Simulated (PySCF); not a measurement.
Al(All)(H)(OMe) (C4H9AlO), SMILES C=C[CH2][AlH][O]C. Heavy atoms are numbered as in [AlH:1]([CH2:2][CH:3]=[CH2:4])[O:11][CH3:12]. Hydrogens are named by the atom that carries them.

Geometry optimised at B3LYP-D3(BJ)/def2-SVP. The structure was generated by enumeration; whether it is a known compound was not checked. Other conformers were not sampled.

The numbers are results of PySCF with ωB97X/def2-TZVP, not measurements.

Atomic charges (e), one atom of each kind:

```
atom       Löwdin  meta-Löwdin    IAO
---------  ------  -----------  -----
Al1 (AlH)    0.19         0.87   1.05
C2 (CH2)    -0.35        -0.51  -0.64
C3 (CH)     -0.21        -0.07  -0.11
C4 (CH2)    -0.22        -0.29  -0.35
H on C2      0.15         0.13   0.15
H on C3      0.15         0.12   0.15
H on C4      0.13         0.11   0.14
H on Al1    -0.11        -0.17  -0.23
O11          0.06        -0.64  -0.67
C12 (CH3)   -0.37        -0.09  -0.17
H on C12     0.10         0.10   0.13
```
